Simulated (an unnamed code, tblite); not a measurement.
Forces on `c1ccc(-c2ccc(-c3cccnc3)nc2)nc1` at its PBE-D4/def2-SVP geometry. The state is a singlet with charge 0.

The xTB rows come from tblite. Single mean-field runs in def2-TZVP are fitted with def2-universal-jkfit.

GFN1-xTB (tblite), largest force 0.95 eV/Å:

```xyz
29
positions Å, forces eV/Å
C     1.136   -3.581   -4.056   -0.104    0.292    0.304
C     1.518   -3.983   -2.768   -0.080    0.151   -0.032
C     1.264   -3.131   -1.687   -0.107    0.118   -0.343
C     0.629   -1.889   -1.921    0.113   -0.210    0.048
C     0.328   -0.932   -0.827   -0.111    0.270    0.183
C     0.637   -1.167    0.529   -0.022    0.067    0.028
C     0.317   -0.210    1.493   -0.103    0.097   -0.361
C    -0.318    0.989    1.096    0.110   -0.192    0.088
C    -0.691    2.057    2.058   -0.056    0.217    0.253
C    -1.325    3.230    1.594    0.056   -0.086    0.124
C    -1.673    4.228    2.508    0.163   -0.284    0.134
C    -1.374    4.029    3.867   -0.072    0.056   -0.121
N    -0.773    2.923    4.332   -0.177    0.114   -0.923
C    -0.443    1.972    3.448    0.021   -0.093   -0.047
N    -0.617    1.219   -0.203    0.297   -0.589    0.121
C    -0.308    0.300   -1.117    0.069   -0.132    0.021
N     0.265   -1.510   -3.167    0.311   -0.597    0.188
C     0.511   -2.330   -4.192    0.070   -0.132   -0.053
H     1.316   -4.219   -4.934   -0.093    0.340    0.478
H     2.010   -4.954   -2.604   -0.240    0.477   -0.083
H     1.558   -3.435   -0.672   -0.150    0.153   -0.514
H     1.131   -2.098    0.845   -0.231    0.437   -0.136
H     0.561   -0.400    2.547   -0.117    0.082   -0.527
H    -1.527    3.318    0.517    0.039    0.070    0.505
H    -2.170    5.152    2.175    0.268   -0.492    0.183
H    -1.638    4.797    4.617    0.162   -0.443   -0.417
H     0.049    1.081    3.876   -0.266    0.497   -0.204
H    -0.566    0.519   -2.167    0.081   -0.005    0.536
H     0.195   -1.972   -5.189    0.166   -0.183    0.565
```

GFN2-xTB (tblite), largest force 1.19 eV/Å:

```
C -0.072 0.195 0.202
C -0.114 0.220 -0.034
C -0.051 0.039 -0.218
C 0.021 -0.120 -0.287
C -0.091 0.202 0.094
C -0.048 0.118 0.017
C -0.044 0.019 -0.214
C 0.047 -0.156 -0.231
C -0.031 0.142 0.174
C 0.028 -0.029 0.122
C 0.111 -0.188 0.095
C 0.093 -0.290 -0.123
N -0.215 0.118 -1.168
C -0.119 0.229 0.068
N 0.422 -0.872 0.044
C 0.005 0.100 0.341
N 0.425 -0.881 0.033
C 0.063 0.011 0.373
H -0.110 0.403 0.571
H -0.293 0.581 -0.105
H -0.179 0.174 -0.647
H -0.296 0.563 -0.165
H -0.146 0.101 -0.664
H 0.100 -0.005 0.672
H 0.319 -0.586 0.217
H 0.226 -0.583 -0.444
H -0.345 0.674 -0.164
H 0.117 -0.026 0.720
H 0.175 -0.155 0.720
```

PBE0-D4/def2-TZVP (unnamed code), largest force 0.71 eV/Å:

```
C -0.058 0.171 0.234
C -0.141 0.271 -0.052
C -0.085 0.100 -0.246
C 0.121 -0.349 -0.364
C -0.129 0.348 0.326
C -0.115 0.220 -0.121
C -0.084 0.085 -0.259
C 0.158 -0.407 -0.304
C -0.134 0.391 0.269
C 0.076 -0.098 0.241
C 0.139 -0.239 0.096
C 0.010 -0.159 -0.226
N -0.130 0.096 -0.694
C -0.112 0.128 -0.186
N 0.308 -0.574 0.246
C 0.111 -0.163 0.196
N 0.306 -0.599 0.159
C 0.127 -0.160 0.222
H -0.100 0.353 0.472
H -0.259 0.516 -0.087
H -0.161 0.166 -0.548
H -0.262 0.494 -0.160
H -0.130 0.097 -0.571
H 0.089 -0.006 0.592
H 0.272 -0.498 0.193
H 0.172 -0.462 -0.420
H -0.288 0.540 -0.223
H 0.129 -0.077 0.628
H 0.171 -0.187 0.587
```

Wall-clock times with 29 atoms in the input: PBE0-D4/def2-TZVP single point in the unnamed code, 8 s on one NVIDIA H100 GPU, with 2 threads of AMD EPYC 7R13. The hosts and some GPUs were shared, and the unnamed code was a development build.
